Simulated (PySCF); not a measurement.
Isomers of C3H10N2OSi2, one GFN2-xTB conformer each. Single-point energies are computed at PBE0/pcSseg-1 (PySCF, gas phase, no added dispersion term), electronic only.

| SMILES | GFN2-xTB relative energy (kJ/mol) |
| --- | --- |
| C=N[SiH2][Si@H](N=C)OC | 188.3 |
| N#C[SiH2]CCN[SiH2]O | 138.1 |
| [H]/N=C\CC(=O)[Si@@H](N)[SiH3] | 334.2 |
| C[Si@@H]1NC[SiH2]N1C=O | 0.0 |

Conformers: `[CH2:1]=[N:2][SiH2:3][Si@H:4]([N:5]=[CH2:6])[O:7][CH3:8]` with C1–N2–Si3–Si4 -116°, N2–Si3–Si4–N5 -118°, Si3–Si4–N5–C6 100°, Si3–Si4–O7–C8 166°; `[N:1]#[C:2][SiH2:3][CH2:4][CH2:5][NH:6][SiH2:7][OH:8]` with C2–Si3–C4–C5 41°, Si3–C4–C5–N6 41°, C4–C5–N6–Si7 -156°, C5–N6–Si7–O8 173°, N6–Si7–O8–H -61°; `[H]/[N:1]=[CH:2]\[CH2:3][C:4](=[O:5])[Si@@H:6]([NH2:7])[SiH3:8]` with N1–C2–C3–C4 -106°, C2–C3–C4–O5 -78°, C3–C4–Si6–N7 163°, C4–Si6–N7–H 16° and 162°; `[CH3:1][Si@@H:2]1[NH:3][CH2:4][SiH2:5][N:6]1[CH:7]=[O:8]` with Si5–N6–C7–O8 0°, C1–Si2–N3–C4 -139°, Si2–N3–C4–Si5 23°, N3–C4–Si5–N6 -13°, C4–Si5–N6–C7 -179°.

Problem. What does PBE0/pcSseg-1 give for the same structures?

Solution. 
```tsv
SMILES	PBE0/pcSseg-1 E (Eh)	PBE0/pcSseg-1 (kJ/mol)	GFN2-xTB (kJ/mol)	point group
C[Si@@H]1NC[SiH2]N1C=O	-883.49126	0.0	0.0	C1
N#C[SiH2]CCN[SiH2]O	-883.45066	106.6	138.1	C1
C=N[SiH2][Si@H](N=C)OC	-883.38825	270.4	188.3	C1
[H]/N=C\CC(=O)[Si@@H](N)[SiH3]	-883.38221	286.3	334.2	C1
```

Both levels put the same isomer lowest; measured from each level's own lowest isomer, the values differ by up to 82.1 kJ/mol (C=N[SiH2][Si@H](N=C)OC: 188.3 against 270.4). As drawn, the lowest has a C(=O)–N unit, which the highest lacks; the highest has a C=N bond and an Si–Si bond, which the lowest lacks.

Problem. Which frontier levels, dipoles and rotational constants go with these structures?

Solution. 
| SMILES | HOMO (eV, PBE0/pcSseg-1) | LUMO (eV) | dipole (D) | A, B, C (MHz) |
| --- | --- | --- | --- | --- |
| C[Si@@H]1NC[SiH2]N1C=O | -6.95 | 0.28 | 4.22 | 1905, 1391, 871.5 |
| N#C[SiH2]CCN[SiH2]O | -7.38 | -0.30 | 4.32 | 1873, 924.6, 745.1 |
| C=N[SiH2][Si@H](N=C)OC | -6.84 | -1.09 | 1.44 | 2019, 835.4, 669.1 |
| [H]/N=C\CC(=O)[Si@@H](N)[SiH3] | -7.01 | -1.68 | 2.11 | 1599, 1140, 748.8 |

Timing: 4 timed runs behind this (PBE0/pcSseg-1 NMR shielding; inputs of 18 atoms) took 39 to 64 s of wall time each, on one thread of various Arm Neoverse processors. The hosts were shared, so the times are rough.
